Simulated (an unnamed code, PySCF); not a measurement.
C3H7BN2, SMILES NB1C=CCN1.

The structure is a stationary point at ωB97X-D3(BJ)/def2-SVP. This is a generated structure with no PubChem entry under its InChIKey; it may be hypothetical. One conformer was computed; it need not be the lowest.

Vertical ionisation energy (IE) and electron affinity (EA) in eV. Rows of orbital energies are one-electron estimates. Where ΔSCF, EOM or ADC give a negative EA the extra electron is unbound and the value depends on the basis.

| level | IE | EA |
|---|---|---|
| −ε(HOMO), −ε(LUMO), HF/def2-TZVP (PySCF) | 9.48 | -3.40 |
| −ε(HOMO), −ε(LUMO), PBE/def2-TZVP (PySCF) | 5.13 | 0.79 |
| ΔSCF, ωB97X-V/def2-SVPD (unnamed code), final states of multiplicity 2 and 2 | 8.77 | -1.65 |
| ΔSCF, PBE/def2-SVPD (unnamed code), final states of multiplicity 2 and 2 | 8.29 | -1.17 |

Task: What vertical singlet–triplet gap does ΔSCF give with ωB97X-V/def2-SVPD (unnamed code) and with PBE/def2-SVPD (unnamed code)? (The exact figures need the calculation; the answer reports its results.)

Result: 4.30 and 4.20 eV (triplet above singlet where positive).
